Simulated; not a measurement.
C8H24Si9, a nanocrystal cut from zinc blende SiC (hydrogen-capped), relaxed as a singlet with RKS PBE-D4/def2-SVP, starting from the GFN2-xTB geometry. Force threshold 0.03 eV/Å.

Start:

Cartesian coordinates in Å:
```
C 0.0146 0.5965 3.5558
C 1.9770 -1.1584 1.1430
C -2.3092 -0.9154 -2.0319
C 0.5713 -1.7332 -1.5096
C -1.0419 -0.3052 0.7233
C 1.1692 1.8455 0.9472
C -0.1501 1.2186 -1.8371
C 2.7957 0.4737 -1.2891
Si -1.4348 -0.1310 2.5718
Si -2.6459 -0.7981 -0.1691
Si 0.2979 -1.6262 0.3769
Si 0.8229 2.1291 2.7885
Si 2.5378 0.5698 0.5930
Si -1.0204 -2.2586 -2.3910
Si -1.7584 0.7615 -2.7256
Si 1.2066 -0.0690 -2.1873
Si -0.4426 1.3767 0.0407
H -0.3420 0.8496 4.5518
H 0.7711 -0.1710 3.7009
H 2.7219 -1.8914 0.8399
H 1.9262 -1.2150 2.2255
H -3.2404 -1.1967 -2.5229
H 1.3313 -2.4922 -1.6967
H 1.5119 2.7987 0.5413
H 0.1870 2.1847 -2.2133
H 3.6039 -0.2181 -1.5145
H 3.1123 1.4425 -1.6695
H -1.8054 -1.4417 3.1427
H -2.5946 0.7631 2.7520
H -3.1441 -2.0903 0.3425
H -3.7079 0.1950 0.0865
H -0.1283 -2.9466 0.9135
H 2.0734 2.4515 3.5054
H -0.0776 3.2853 2.9501
H 3.8019 0.9552 1.2684
H -1.4816 -3.5720 -1.9006
H -0.7992 -2.3976 -3.8436
H -1.5390 0.6754 -4.1834
H -2.7936 1.7910 -2.5100
H 1.4869 -0.1705 -3.6418
H -1.4636 2.4348 0.2762
```

```csv
step,energy (eV),largest force component (eV/Å),SCF passes
1,-79516.3978,0.974,23
2,-79516.6149,0.321,21
3,-79516.6339,0.057,21
4,-79516.6353,0.023,22
```

Force components are those of the run's own axes.

End:

Cartesian coordinates in Å:
```
C 0.0168 0.6078 3.5641
C 1.9651 -1.1493 1.1648
C -2.3232 -0.9245 -2.0441
C 0.5775 -1.7291 -1.5156
C -1.0288 -0.3062 0.7164
C 1.1767 1.8452 0.9429
C -0.1515 1.2232 -1.8357
C 2.8015 0.4551 -1.2876
Si -1.4186 -0.1373 2.5712
Si -2.6390 -0.8006 -0.1748
Si 0.3091 -1.6231 0.3682
Si 0.8293 2.1348 2.7859
Si 2.5383 0.5655 0.5878
Si -1.0150 -2.2534 -2.4025
Si -1.7648 0.7599 -2.7221
Si 1.2106 -0.0608 -2.1816
Si -0.4288 1.3742 0.0396
H -0.3697 0.8839 4.5691
H 0.7893 -0.1721 3.7313
H 2.7223 -1.9023 0.8520
H 1.9059 -1.2075 2.2714
H -3.2781 -1.2136 -2.5384
H 1.3559 -2.5041 -1.7039
H 1.5250 2.8194 0.5261
H 0.1880 2.2149 -2.2140
H 3.6100 -0.2760 -1.5098
H 3.1399 1.4366 -1.6868
H -1.7794 -1.4910 3.1325
H -2.6189 0.7632 2.7254
H -3.1295 -2.1242 0.3594
H -3.7024 0.2343 0.0980
H -0.1688 -2.9554 0.8957
H 2.1085 2.4663 3.5154
H -0.1047 3.3097 2.9326
H 3.8137 0.9702 1.2885
H -1.4831 -3.5958 -1.8959
H -0.7826 -2.3742 -3.8888
H -1.5406 0.6785 -4.2123
H -2.8258 1.8027 -2.4690
H 1.4549 -0.1645 -3.6687
H -1.4853 2.4197 0.3136
```

By distances, no bond broke or formed. The bond that changes most is Si12–H34, from 1.47 to 1.51 Å (atoms count from 1).

No frequencies were taken in this run, so the end may be a saddle point.

Hardware: 2 threads of AMD EPYC 7R13 on a shared host and a share (18 GiB) of an NVIDIA H100 80GB HBM3. Wall time 16 s.
